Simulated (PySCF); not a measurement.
**Structure revision by computed shifts**

A compound C4H10ClPSi2 gives the data below (simulated from a calculation) and was assigned the structure `P[Si@@H]1CC(Cl)=CC[SiH2]1`.

13C{1H} NMR (computed): δ 118.0 (C), 116.4 (C), 51.0 (CH), 24.3 (CH3).

1H NMR (600 MHz, computed): δ 4.88 (m, 1H), 4.22 (s, 3H), 3.47 (m, 1H), 1.74 (d, 3H), 1.39 (m, 2H).

PySCF calculation with structure optimised with GFN2-xTB and GIAO PBE0/pcSseg-1 shieldings; a single conformation, relativity neglected, isolated molecule, equivalent nuclei averaged.

δ = σ(ref) − σ, references computed at the same level: TMS for 1H and 13C.

Task: Compare with the shifts computed for the proposed structure, pairing carbons in order of shift.

Result: Numbering as in the mapped SMILES `[PH2:1][Si@@H:2]1[CH2:3][C:4]([Cl:5])=[CH:6][CH2:7][SiH2:8]1`. Hydrogens are named by the atom that carries them.

```tsv
atom	computed for proposal	given list	difference
C4	143.0	118.0	+25.0
C6	129.3	116.4	+12.9
C3	25.2	51.0	-25.8
C7	12.6	24.3	-11.7
```

The rms difference is 19.9 ppm and the largest -25.8 ppm at C3 (allylic sp3 CH2 bonded to Si). The carbon types in order of shift don't match either: C, CH, CH2, CH2 for the proposal against C, C, CH, CH3 in the data. The proposal doesn't fit.

Task: Which isomer fits?

Result: `C[C@@H](Cl)[Si@H](P)C#C[SiH3]`.

1. δC 118.0, 116.4: alkyne carbon.
2. δC 51.0: sp3 CH bonded to Cl and Si; pulled downfield by the heteroatom.
3. δC 24.3: methyl carbon; aliphatic region, no heteroatom directly attached.
4. δH 3.47: hydrogen on an sp3 CH bonded to Cl and Si; its carbon carries Cl, an electronegative neighbour.

Other isomers checked: C[SiH2][C@@]1(Cl)C=C[Si@H]1P (rms 32.1 ppm).

The data come from this structure; uniqueness wasn't tested.

Carbons that carry Cl, above all several Cl atoms, come out too deshielded, partly because spin–orbit coupling is missing. Splittings by 31P in the carbon and heteronuclear signals aren't shown, as no couplings were computed. Shifts are as computed. Against solution values, carbons near 30 ppm lie about +3 ppm off and those near 130 ppm about +5 ppm; carbons on Cl a further +6 ppm. Of 1309 compounds with measured shifts, 239 miss one by over three times the rms of a fit or turn the order of signals round; such compounds aren't used in these exercises. Multiplicities follow the n + 1 count of equivalent neighbours, as no J values were calculated; m marks all less simple cases, F and P coupling included.

Time and hardware: 3 timed runs behind this (PBE0/pcSseg-1 NMR shielding; inputs of 18 atoms) took 47 to 50 s of wall time each, on one thread of Arm Neoverse V1. The hosts were shared with other jobs.
